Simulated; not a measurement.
Sg3+, 103 electrons, occupied as [Rn] 5f14 6d3. All-electron calculation, Dirac Kohn-Sham, Slater X-alpha with alpha = 0.667, spin-unpolarised, spherical densities, finite nucleus; open shells fill j = l - 1/2 first; Fermi nuclear charge, rms radius 5.97 fm (estimated from 0.836 A^(1/3) + 0.57 fm). Program: a radial shooting solver on a logarithmic mesh with Libxc functionals.

Unscreened Slater integrals over Kohn-Sham orbitals (cm^-1). Large and small components are both included. Empty in this configuration: 6d5/2.

\begin{tabular}{lr}
integral & value \\ \hline
F0(6d3/2,6d3/2) & 101770 \\
F2(6d3/2,6d3/2) & 54441 \\
F0(6d3/2,5f7/2) & 126280 \\
F2(6d3/2,5f7/2) & 39225 \\
G3(6d3/2,5f7/2) & 14316 \\
G5(6d3/2,5f7/2) & 11102 \\
F0(6d3/2,5f5/2) & 126720 \\
F2(6d3/2,5f5/2) & 38229 \\
G1(6d3/2,5f5/2) & 16122 \\
G3(6d3/2,5f5/2) & 13308 \\
F0(6d3/2,6p3/2) & 115220 \\
F2(6d3/2,6p3/2) & 58092 \\
G1(6d3/2,6p3/2) & 68815 \\
G3(6d3/2,6p3/2) & 43001 \\
F0(6d3/2,6d5/2) & 98954 \\
F2(6d3/2,6d5/2) & 52837 \\
G2(6d3/2,6d5/2) & 52639 \\
G4(6d3/2,6d5/2) & 35195 \\
F0(5f7/2,5f7/2) & 226960 \\
F2(5f7/2,5f7/2) & 113940 \\
F4(5f7/2,5f7/2) & 75128 \\
F6(5f7/2,5f7/2) & 55480 \\
F0(5f7/2,5f5/2) & 230010 \\
F2(5f7/2,5f5/2) & 115470 \\
F4(5f7/2,5f5/2) & 76173 \\
G2(5f7/2,5f5/2) & 115200 \\
G4(5f7/2,5f5/2) & 76024 \\
G6(5f7/2,5f5/2) & 56165 \\
F0(5f7/2,6p3/2) & 161610 \\
F2(5f7/2,6p3/2) & 65016 \\
G2(5f7/2,6p3/2) & 34327 \\
G4(5f7/2,6p3/2) & 26544 \\
F0(5f7/2,6d5/2) & 120310 \\
F2(5f7/2,6d5/2) & 35213 \\
F4(5f7/2,6d5/2) & 17536 \\
G1(5f7/2,6d5/2) & 14346 \\
G3(5f7/2,6d5/2) & 11943 \\
G5(5f7/2,6d5/2) & 9345.5 \\
F0(5f5/2,5f5/2) & 233190 \\
F2(5f5/2,5f5/2) & 117190 \\
F4(5f5/2,5f5/2) & 77367 \\
F0(5f5/2,6p3/2) & 162550 \\
F2(5f5/2,6p3/2) & 63988 \\
G2(5f5/2,6p3/2) & 32230 \\
G4(5f5/2,6p3/2) & 25175 \\
F0(5f5/2,6d5/2) & 120690 \\
F2(5f5/2,6d5/2) & 34269 \\
F4(5f5/2,6d5/2) & 16805 \\
G1(5f5/2,6d5/2) & 13003 \\
G3(5f5/2,6d5/2) & 11073 \\
G5(5f5/2,6d5/2) & 8729.3 \\
F0(6p3/2,6p3/2) & 137900 \\
F2(6p3/2,6p3/2) & 75553 \\
F0(6p3/2,6d5/2) & 110870 \\
F2(6p3/2,6d5/2) & 54223 \\
G1(6p3/2,6d5/2) & 61371 \\
G3(6p3/2,6d5/2) & 38449 \\
F0(6d5/2,6d5/2) & 96412 \\
F2(6d5/2,6d5/2) & 51658 \\
F4(6d5/2,6d5/2) & 34525 \\
\end{tabular}

Run time: the run behind this needed 0.28 s of wall time on one thread (processor not recorded).
